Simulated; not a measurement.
Results of a calculation; reference values are marked as such.
Question: Isoelectronic series with 20 electrons, each ion in its NIST ground configuration. Level of theory: Dirac Kohn-Sham, LDA (Slater exchange, Perdew-Wang correlation), spin-unpolarised, spherical densities, finite nucleus; open shells fill j = l - 1/2 first; Fermi nuclear charge, rms radius of each element as measured or else 0.836 A^(1/3) + 0.57 fm (a radial shooting solver on a logarithmic mesh with Libxc functionals). Total energies (hartree) and orbital eigenvalues (hartree) (* marks an orbital that is empty in some or all of the ions):

ion    configuration  E (hartree)     4s1/2*      3p3/2      3p1/2      3s1/2
Ca          [Ar] 4s2   -678.69488   -0.14200   -1.02356   -1.03786   -1.72085
Ni8+        [Ar] 3d2  -1495.99311   -4.07245   -8.82187   -8.92286  -10.35421
Kr16+       [Ar] 3d2  -2656.81816  -12.43884  -24.41161  -24.79398  -27.05147
Ru24+       [Ar] 3d2  -4171.40770  -25.05818  -47.26662  -48.30516  -51.43218
Nd40+       [Ar] 3d2   -8329.0508  -63.60115  -114.9750  -119.5938  -124.6341
Er48+       [Ar] 3d2  -11020.3912  -89.98729  -160.0440  -168.4476  -174.5631
Os56+       [Ar] 3d2  -14165.8873  -121.5672  -212.7856  -227.1594  -234.4553
Po64+       [Ar] 3d2  -17814.6163  -158.8243  -273.3832  -296.8797  -305.4781
U72+        [Ar] 3d2  -22033.2075  -202.4092  -342.0498  -379.2095  -389.2240
Fm80+       [Ar] 3d2  -26918.1103  -253.2374  -419.0261  -476.4591  -487.9742
Hs88+       [Ar] 3d2  -32607.1431  -312.5855  -504.5811  -592.1136  -604.9709

Estimate the row of Te32+ ([Ar] 3d2).

Answer: E (hartree) -6055.21730; 4s1/2* -42.04761; 3p3/2 -77.42409; 3p1/2 -79.75403; 3s1/2 -83.80377.

Time and hardware: 12 timed runs behind this needed 0.07 to 0.08 s of wall time each (median 0.07 s), on one thread (processor not recorded).
